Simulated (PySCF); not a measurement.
**`F[C@@H]([SiH3])[C@@H]1CC[SiH2]1`, C4H11FSi2**

Geometry:
```tsv
atom	x (Å)	y (Å)	z (Å)
F1	0.926	1.590	0.812
C2	1.182	0.654	-0.197
Si3	2.699	-0.385	0.347
C4	-0.072	-0.159	-0.447
C5	-1.283	0.637	-0.984
C6	-2.402	0.019	-0.125
Si7	-1.113	-0.762	1.051
H8	1.418	1.264	-1.081
H9	2.289	-1.227	1.470
H10	3.765	0.534	0.736
H11	3.103	-1.200	-0.800
H12	0.195	-0.967	-1.133
H13	-1.165	1.696	-0.753
H14	-1.438	0.539	-2.059
H15	-2.983	-0.712	-0.685
H16	-3.100	0.748	0.279
H17	-0.877	-0.050	2.302
H18	-1.155	-2.211	1.255
```

Computed with TDDFT CAM-B3LYP/def2-SVPD circular dichroism and optical rotation, one conformer, gas phase in PySCF. Geometry: GFN2-xTB.

The molecule is flexible and this is one conformer; a measurement averages over conformers.

(1) Assign R or S to each stereocentre.

(2) List the lowest 12 singlet excitations with oscillator and rotatory strengths.

Answers

(1) C2 S, C4 S.

(2) Rotatory strengths R in 10⁻⁴⁰ esu² cm², velocity form and length form (origin at the centre of mass); f in length form.
| state | E (eV) | λ (nm) | f | R (velocity) | R (length) | main |
| --- | --- | --- | --- | --- | --- | --- |
| 1 | 6.89 | 180 | 0.026 | +5.8 | +6.7 | HOMO→LUMO 0.85 |
| 2 | 7.30 | 170 | 0.035 | +1.2 | +1.1 | HOMO−1→LUMO 0.76 |
| 3 | 7.42 | 167 | 0.056 | +11.8 | +12.5 | HOMO→LUMO+1 0.60, HOMO→LUMO+2 0.09 |
| 4 | 7.62 | 163 | 0.002 | -2.3 | -2.6 | HOMO−1→LUMO+1 0.61, HOMO−1→LUMO+2 0.11 |
| 5 | 7.74 | 160 | 0.002 | +8.7 | +9.9 | HOMO−2→LUMO 0.41, HOMO→LUMO+3 0.28 |
| 6 | 7.87 | 157 | 0.009 | -21.3 | -20.7 | HOMO→LUMO+5 0.47, HOMO→LUMO+4 0.14 |
| 7 | 8.10 | 153 | 0.013 | -22.4 | -22.5 | HOMO−3→LUMO 0.23, HOMO→LUMO+4 0.17 |
| 8 | 8.14 | 152 | 0.131 | +59.3 | +54.5 | HOMO→LUMO+2 0.42, HOMO→LUMO+1 0.14 |
| 9 | 8.17 | 152 | 0.022 | +55.2 | +55.5 | HOMO−3→LUMO 0.22, HOMO→LUMO+4 0.14 |
| 10 | 8.26 | 150 | 0.006 | +5.0 | +6.6 | HOMO−2→LUMO+1 0.20, HOMO→LUMO+6 0.12 |
| 11 | 8.28 | 150 | 0.020 | +5.5 | +4.1 | HOMO−1→LUMO+5 0.25, HOMO−1→LUMO+3 0.21 |
| 12 | 8.33 | 149 | 0.009 | +37.8 | +37.9 | HOMO−1→LUMO+5 0.23, HOMO−1→LUMO+3 0.12 |

Among the states computed, the strongest CD band (largest |R|) is state 8. The largest dissymmetry factor in size, g = 4R/(D+G), with D and G the electric and magnetic dipole strengths, is +0.051 for state 12 (velocity form, f = 0.009), among bands with |R| over 0.5. The mirror image has the same energies and oscillator strengths and all R with the opposite sign.

Cost: the PySCF run behind this (18 atoms in its input) took 69 s of wall time on one thread of AMD EPYC 9R45, with a peak memory of 1.1 GiB. The host was shared with other jobs.
